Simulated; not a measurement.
Values are calculated unless marked as measured or tabulated.
All-electron atom: Th4+ in [Rn]. Code: a radial shooting solver on a logarithmic mesh with Libxc functionals. Model: scalar-relativistic Kohn-Sham, r2SCAN, spin-polarised, spherical densities, finite nucleus; meta-GGA in the generalised Kohn-Sham scheme; Fermi nuclear charge, rms radius 5.7848 fm.

Unscreened Slater integrals over Kohn-Sham orbitals (cm^-1). They are taken over the spin-up orbitals.

\begin{tabular}{lr}
integral & value \\ \hline
F0(6p,6p) & 109150 \\
F2(6p,6p) & 60250 \\
F0(6p,6s) & 117450 \\
G1(6p,6s) & 75009 \\
F0(6p,5d) & 131930 \\
F2(6p,5d) & 45548 \\
G1(6p,5d) & 14128 \\
G3(6p,5d) & 13435 \\
F0(6s,6s) & 129170 \\
F0(6s,5d) & 151590 \\
G2(6s,5d) & 26856 \\
F0(5d,5d) & 212690 \\
F2(5d,5d) & 112870 \\
F4(5d,5d) & 76770 \\
\end{tabular}

The run behind this needed 0.27 s of wall time on one thread (processor not recorded).
